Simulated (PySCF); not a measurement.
A GIAO shielding run with PySCF 2.14.0 with density-fitted response routines (density fitting, non-relativistic, gas phase) on `OB(O)c1ccc(Br)cn1`, C₅H₅BBrNO₂:

```
$ OMP_NUM_THREADS=1 python probes_run.py task.json out

{"job": {"kind": "nmr", "xc": "PBE0", "basis": "pcSseg-1"}, "charge": 0, "multiplicity": 1}
O     -2.460724    -1.430490     1.036995
B     -1.979933    -0.912420    -0.109371
O     -2.725175    -0.990252    -1.241760
C     -0.535122    -0.243370    -0.026359
C      0.157421     0.365911    -1.077281
C      1.423718     0.901827    -0.858194
C      1.958019     0.807854     0.423044
Br     3.663749     1.494074     0.810030
C      1.209239     0.190636     1.431433
N      0.007039    -0.313078     1.204247
H     -1.782447    -1.279680     1.717766
H     -2.306588    -0.594368    -2.008903
H     -0.282707     0.428197    -2.076676
H      1.987337     1.381604    -1.660773
H      1.612747     0.110781     2.446343
```

Hardware: 1 thread of an Arm Neoverse N1, shared host. The job also computes population analyses, field gradients, ring-centre shieldings.

(1) How large is the calculation?

(2) How long does it take, and how much memory does it need?

Answers

(1) 98 electrons, 219 basis functions and 1199 auxiliary functions.

(2) 86 s of wall time, with 13 SCF cycles and 5 response iterations; peak memory 1 GiB. Times on a shared host scatter by some tens of per cent.
